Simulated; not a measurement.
Reactions of `NB1OC1F`.

Gas-phase electronic energies from the program, PBE0-D4/def2-TZVP geometries. CBS: MP2 limit from def2 TZ/QZ plus the TZ coupled-cluster correction, frozen cores. This one scheme is used for every species, atoms too. No spin–orbit coupling; open shells (•) take unrestricted orbitals. Spin–orbit coupling would lower the free atoms: a little for B, C, F, O. Each species was taken in one conformer, which may not be the lowest.

Task: Order these by ΔE at CCSD(T)/CBS, lowest first. (Best estimate.)
A. `NB1OC1F` + HCl → `FC1OB1Cl` + NH₃
B. `NB1OC1F` → `FC1NBO1`
C. `NB1OC1F` + H₂ → `FC1BO1` + NH₃
D. `NB1OC1F` + H₂ → `NB1CO1` + H–F
E. `NB1OC1F` → B• + C• + F• + 3 H• + N• + O•
F. `NB1OC1F` + BH₃ → `BB1OC1F` + NH₃
G. `NB1OC1F` → `OC1(F)BN1`
H. `NB1OC1F` + CH₄ → `CC1OB1N` + H–F

Result: D (-84.9 kJ/mol), H (-30.2 kJ/mol), B (-22.1 kJ/mol), A (+29.1 kJ/mol), C (+81.2 kJ/mol), F (+96.4 kJ/mol), G (+173.6 kJ/mol), E (+3279.0 kJ/mol).

Largest T1 diagnostic: 0.016, for `BB1OC1F`.

Wall times of runs on species here: PBE0-D4/def2-TZVP vibrational analysis (13 runs), 0.15 s to 2.2 min each. They ran on 2 to 4 threads of various AMD EPYC, Arm Neoverse and Intel Xeon processors (where recorded). Some shared hosts; development build.
